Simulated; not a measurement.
`C[CH2][Mg][NH2]` + HCl → `C[CH2][Mg][Cl]` + NH₃ at 700 K and 1 bar (ligand exchange at a Mg–N bond).

Program: an electronic-structure code. Geometries: PBE0-D4/def2-TZVP. ΔE: electronic, gas phase. CCSD(T)/CBS is the MP2 limit (def2-TZVPP, def2-QZVPP) plus CCSD(T) − MP2 in def2-TZVPP, frozen cores. This one scheme is used for every species. For Mg outer-core shells are correlated without core-valence functions, which leaves a few kJ/mol of doubt a bond. One conformer a species, not always the lowest.

```
          species  CCSD(T)/CBS energy (Eh)  H − E (kJ/mol)  S (J/(mol·K))
`C[CH2][Mg][NH2]`               -334.92798           307.9          474.2
              HCl               -460.38127            38.4          211.8
 `C[CH2][Mg][Cl]`               -738.85772           236.1          430.5
              NH₃                -56.50880           116.9          226.5
```

H − E and S are ideal-gas, rigid-rotor, harmonic terms from PBE0-D4/def2-TZVP, for one conformer and one mirror image of each species. 1 Eh = 2625.50 kJ/mol, R = 8.31446 J/(mol·K).

Q: By hand: ΔE, ΔH, ΔS and ΔG.

A: ΔE = (-738.85772) + (-56.50880) − (-334.92798) − (-460.38127) = -0.05727 Eh = -150.4 kJ/mol. Δ(H − E) = 236.1 + 116.9 − 307.9 − 38.4 = 6.7, so ΔH = -143.7 kJ/mol. ΔS = 430.5 + 226.5 − 474.2 − 211.8 = -29.0 J/(mol·K). ΔG = -143.7 − 700 × (-29.0)/1000 = -123.4 kJ/mol.

Q: By hand: the equilibrium constant, and the temperature at which ΔG would vanish if ΔH and ΔS stayed fixed.

A: log₁₀ K = −ΔG/(RT ln 10) = 9.2. ΔG = 0 at ΔH/ΔS = 4955 K, far beyond where these terms or the molecules hold.

ΔH outweighs TΔS. A doubt of 5 kJ/mol in ΔE shifts log₁₀ K by 0.4 here. Other conformers and mirror images would add mixing entropy, several J/(mol·K) or more a flexible species. Modes under 60 cm⁻¹, often nearly free rotors, make the harmonic entropy too high. These are equilibria of isolated gas molecules and say nothing of rates. Largest T1 diagnostic: 0.009 (customary marks: 0.02 for closed shells, 0.045 for open ones).

Wall-clock times of runs on species here (2 to 11 atoms): PBE0-D4/def2-TZVPP single point (4 runs), 0.2 to 1.9 s each on 2 to 4 threads; CCSD(T)/def2-QZVPP single point (2 runs), 0.95 to 10 s each on 2 threads; PBE0-D4/def2-TZVP relaxation (4 runs), 0.65 to 12 s each on 2 to 4 threads; MP2/def2-QZVPP single point (2 runs), 10 to 15 s each on 4 threads; CCSD(T)/def2-TZVPP single point (4 runs), 0.25 s to 1.7 min each on 2 to 4 threads; PBE0-D4/def2-TZVP vibrational analysis (4 runs), 1.5 to 91 s each on 2 to 4 threads. They ran on AMD EPYC 7R13 or Arm Neoverse V2 (where recorded). Some hosts were shared with other jobs. The program was a development build.
